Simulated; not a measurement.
Ionisation ladder of chlorine, from Cl II to Cl XI. Each ion is in the ground configuration listed by NIST, and IE = E(next ion) - E(this ion). Method: scalar-relativistic Kohn-Sham, PBE, spin-polarised, spherical densities, finite nucleus; open shells are filled with parallel spins first; Fermi nuclear charge, rms radius 3.3654 fm; computed with a radial shooting solver on a logarithmic mesh with Libxc functionals.

species,configuration,E (hartree),"IE, Delta-SCF (eV)",-e(HOMO) (eV),HOMO,"IE, NIST (eV)",kind,error (eV)
Cl II,[Ne] 3s2 3p4,-460.96138,23.628,18.185,3p down,23.814,exp.,-0.186
Cl III,[Ne] 3s2 3p3,-460.09308,39.642,33.089,3p up,39.8,semi-emp.,-0.158
Cl IV,[Ne] 3s2 3p2,-458.63625,53.303,46.350,3p up,53.2,semi-emp.,+0.063
Cl V,[Ne] 3s2 3p1,-456.67739,67.542,60.364,3p up,67.7,semi-emp.,-0.138
Cl VI,[Ne] 3s2,-454.19528,96.874,89.419,3s,96.94,semi-emp.,-0.066
Cl VII,[Ne] 3s1,-450.63524,115.06,107.31,3s up,114.20,exp.,+0.9
Cl VIII,[Ne],-446.40679,348.95,323.32,2p,348.31,exp.,+0.6
Cl IX,[He] 2s2 2p5,-433.58303,401.48,374.98,2p down,400.85,exp.,+0.6
Cl X,[He] 2s2 2p4,-418.82878,455.21,428.27,2p down,456.7,semi-emp.,-1.5
Cl XI,[He] 2s2 2p3,-402.09996,531.80,501.62,2p up,530.0,semi-emp.,+1.8

Reference values: NIST Atomic Spectra Database (exp. = measured, semi-emp. = semi-empirical, theory = theoretical value adopted there). Errors are taken from the NIST values before rounding. The ionisation energy per charge of the ion left behind rises most, in proportion, at Cl VIII ([Ne]), from 16.437 to 43.619 eV. Against the entries that are not theoretical the mean signed error is 0.0 % and the largest -0.8 %. Open shells are spherical and high-spin; term and fine-structure splittings are not resolved.

Time and hardware: 11 timed runs behind this took 0.06 to 2.7 s of wall time each (median 0.09 s), on one thread (processor not recorded).
